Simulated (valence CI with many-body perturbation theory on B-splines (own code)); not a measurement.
## Forbidden lines of Mt LX

Level of theory: configuration interaction combined with many-body perturbation theory (CI+MBPT): four valence electrons over a frozen Dirac-Fock core [Kr] 4d10, a basis of 7 s, 7 p, 7 d, 7 f, 4 g, 2 h functions for each j, with the one-electron correlation potential Σ1 (screened to all orders), the two-electron term Σ2, the three-electron term Σ3, Breit, model QED; selected single and double excitations, second order for the rest, scaled by the run's own slope (own B-spline code, finite nucleus).

No measured spectrum was set against this ion. As an estimate, large intervals hold to a few tenths of a per cent, small ones and those within an open d or f shell to about a per cent. The list stops below the first excitations out of the core. The start configuration was taken from a lighter ion of the sequence.

Lines 51 to 100 of 120 in falling wavelength, among levels below 322.98 eV, chosen from the decays that carry over 1 % of a level's rate. Wavelengths and rates use the calculated energies. Electric multipoles are in the length gauge, E1 and E2 with the static RPA response of the core. S is in atomic units (e²a₀⁴ for E2 and M2, e²a₀⁶ for E3), for M1 in squared Bohr magnetons. Weak lines are less certain than strong ones. Lines between different terms over intervals too small for the method are left out, as are lines whose strength nearly cancels.

Levels are named by their leading jj configuration (3d3/2^4 stands for four electrons in 3d with j = 3/2), which in mixed levels can hold well under half, so a name can repeat and another be missing. Letters in brackets count levels of one name in rising energy.

```tsv
λ vac (nm)	Upper	Lower	Type	A (s⁻¹)	S (a.u.)
36.65	(4f5/2^3 4f7/2) J=3 [a]	(4f5/2^4) J=2	M1	1.64e+04	2.09e-01
36.34	(4f5/2^2 4f7/2^2) J=7 [a]	(4f5/2^3 4f7/2) J=6 [a]	M1	3.67e+05	9.80e+00
36.26	(4f5/2^2 4f7/2^2) J=4 [b]	(4f5/2^3 4f7/2) J=5 [b]	M1	4.00e+04	6.36e-01
36.23	(4f5/2^2 4f7/2^2) J=8 [a]	(4f5/2^3 4f7/2) J=8	M1	3.76e+05	1.13e+01
36.10	(4f5/2^3 4f7/2) J=2 [a]	(4f5/2^4) J=2	M1	2.79e+05	2.44e+00
35.65	(4f5/2^2 4f7/2^2) J=8 [a]	(4f5/2^3 4f7/2) J=7	M1	1.76e+05	5.03e+00
35.39	(4f5/2^2 4f7/2^2) J=2 [a]	(4f5/2^3 4f7/2) J=3 [b]	M1	2.00e+05	1.64e+00
35.31	(4f5/2^2 4f7/2^2) J=1 [a]	(4f5/2^3 4f7/2) J=2 [b]	M1	3.05e+05	1.50e+00
35.08	(4f5/2^3 4f7/2) J=3 [b]	(4f5/2^4) J=2	M1	6.18e+05	6.93e+00
35.06	(4f5/2^2 4f7/2^2) J=4 [a]	(4f5/2^3 4f7/2) J=3 [a]	M1	2.59e+05	3.72e+00
34.99	(4f5/2^2 4f7/2^2) J=2 [b]	(4f5/2^3 4f7/2) J=2 [b]	M1	4.77e+05	3.79e+00
34.93	(4f5/2^2 4f7/2^2) J=6 [b]	(4f5/2^3 4f7/2) J=5 [b]	M1	1.48e+05	3.05e+00
34.87	(4f5/2^2 4f7/2^2) J=3 [a]	(4f5/2^3 4f7/2) J=3 [b]	M1	3.35e+04	3.69e-01
34.86	(4f5/2^2 4f7/2^2) J=5 [b]	(4f5/2^3 4f7/2) J=5 [b]	M1	2.36e+05	4.07e+00
34.35	(4f5/2^2 4f7/2^2) J=4 [c]	(4f5/2^3 4f7/2) J=5 [b]	M1	1.66e+04	2.25e-01
33.93	(4f5/2^2 4f7/2^2) J=2 [a]	(4f5/2^3 4f7/2) J=3 [a]	M1	1.70e+05	1.23e+00
33.92	(4f5/2^2 4f7/2^2) J=3 [a]	(4f5/2^3 4f7/2) J=2 [a]	M1	4.93e+05	4.99e+00
33.75	(4f5/2^2 4f7/2^2) J=5 [a]	(4f5/2^3 4f7/2) J=6 [a]	M1	3.06e+04	4.80e-01
33.60	(4f5/2^2 4f7/2^2) J=6 [a]	(4f5/2^3 4f7/2) J=5 [a]	M1	1.05e+06	1.93e+01
33.45	(4f5/2^2 4f7/2^2) J=3 [a]	(4f5/2^3 4f7/2) J=3 [a]	M1	2.55e+05	2.47e+00
33.44	(4f5/2^3 4f7/2) J=4 [a]	(4f5/2^4) J=4	M1	4.94e+05	6.17e+00
33.33	(4f5/2^3 4f7/2) J=2 [b]	(4f5/2^4) J=2	M1	9.93e+04	6.82e-01
33.24	(4f5/2^2 4f7/2^2) J=2 [b]	(4f5/2^3 4f7/2) J=3 [b]	M1	7.03e+04	4.78e-01
32.38	(4f5/2^2 4f7/2^2) J=2 [b]	(4f5/2^3 4f7/2) J=2 [a]	M1	2.25e+05	1.42e+00
32.27	(4f5/2^2 4f7/2^2) J=2 [c]	(4f5/2^3 4f7/2) J=2 [b]	M1	5.88e+04	3.66e-01
32.24	(4f5/2^2 4f7/2^2) J=2 [a]	(4f5/2^3 4f7/2) J=1 [a]	M1	5.53e+05	3.43e+00
32.05	(4f5/2^2 4f7/2^2) J=9	(4f5/2^3 4f7/2) J=8	M1	3.93e+05	9.12e+00
32.03	(4f5/2^2 4f7/2^2) J=4 [b]	(4f5/2^3 4f7/2) J=3 [b]	M1	2.50e+05	2.74e+00
31.66	(4f5/2^2 4f7/2^2) J=4 [a]	(4f5/2^3 4f7/2) J=4 [a]	M1	6.71e+05	7.11e+00
31.51	(4f5/2^2 4f7/2^2) J=5 [a]	(4f5/2^3 4f7/2) J=4 [a]	M1	5.47e+05	6.97e+00
31.42	(4f5/2^2 4f7/2^2) J=8 [b]	(4f5/2^3 4f7/2) J=8	M1	2.63e+03	5.15e-02
31.34	(4f5/2^2 4f7/2^2) J=3 [b]	(4f5/2^3 4f7/2) J=2 [b]	M1	8.71e+04	6.95e-01
31.25	(4f5/2^3 4f7/2) J=6 [a]	(4f5/2^4) J=4	E2	3.15e+01	1.09e-03
30.98	(4f5/2^2 4f7/2^2) J=8 [b]	(4f5/2^3 4f7/2) J=7	M1	1.87e+05	3.50e+00
30.83	(4f5/2^2 4f7/2^2) J=4 [b]	(4f5/2^3 4f7/2) J=3 [a]	M1	1.34e+05	1.31e+00
30.79	(4f5/2^2 4f7/2^2) J=2 [c]	(4f5/2^3 4f7/2) J=3 [b]	M1	1.64e+05	8.86e-01
30.69	(4f5/2^2 4f7/2^2) J=1 [a]	(4f5/2^3 4f7/2) J=1 [a]	M1	3.10e+05	9.98e-01
30.53	(4f5/2^2 4f7/2^2) J=4 [c]	(4f5/2^3 4f7/2) J=3 [b]	M1	6.48e+05	6.15e+00
30.34	(4f5/2^2 4f7/2^2) J=3 [a]	(4f5/2^3 4f7/2) J=4 [a]	M1	3.64e+04	2.64e-01
30.34	(4f5/2^3 4f7/2) J=3 [a]	(4f5/2^4) J=4	M1	1.86e+05	1.34e+00
30.04	(4f5/2^2 4f7/2^2) J=2 [c]	(4f5/2^3 4f7/2) J=2 [a]	M1	2.57e+05	1.29e+00
29.93	(4f5/2^2 4f7/2^2) J=3 [b]	(4f5/2^3 4f7/2) J=3 [b]	M1	7.22e+04	5.03e-01
29.67	(4f5/2^2 4f7/2^2) J=2 [c]	(4f5/2^3 4f7/2) J=3 [a]	M1	2.58e+05	1.25e+00
29.61	(4f5/2^2 4f7/2^2) J=6 [b]	(4f5/2^3 4f7/2) J=7	M1	1.17e+04	1.47e-01
29.43	(4f5/2^2 4f7/2^2) J=4 [c]	(4f5/2^3 4f7/2) J=3 [a]	M1	5.70e+04	4.85e-01
29.25	(4f5/2^3 4f7/2) J=3 [b]	(4f5/2^4) J=4	M1	2.91e+04	1.89e-01
29.23	(4f5/2^2 4f7/2^2) J=3 [b]	(4f5/2^3 4f7/2) J=2 [a]	M1	8.81e+04	5.71e-01
29.03	(4f5/2^2 4f7/2^2) J=6 [b]	(4f5/2^3 4f7/2) J=6 [a]	M1	1.60e+05	1.88e+00
28.98	(4f5/2^2 4f7/2^2) J=5 [b]	(4f5/2^3 4f7/2) J=6 [a]	M1	1.47e+05	1.46e+00
28.97	(4f5/2^2 4f7/2^2) J=7 [b]	(4f5/2^3 4f7/2) J=8	M1	1.19e+05	1.61e+00
```

The run behind this took 2.2 min (wall time) on one thread of Intel Xeon at 2.3 GHz. The host was shared with other jobs, which can slow a run.
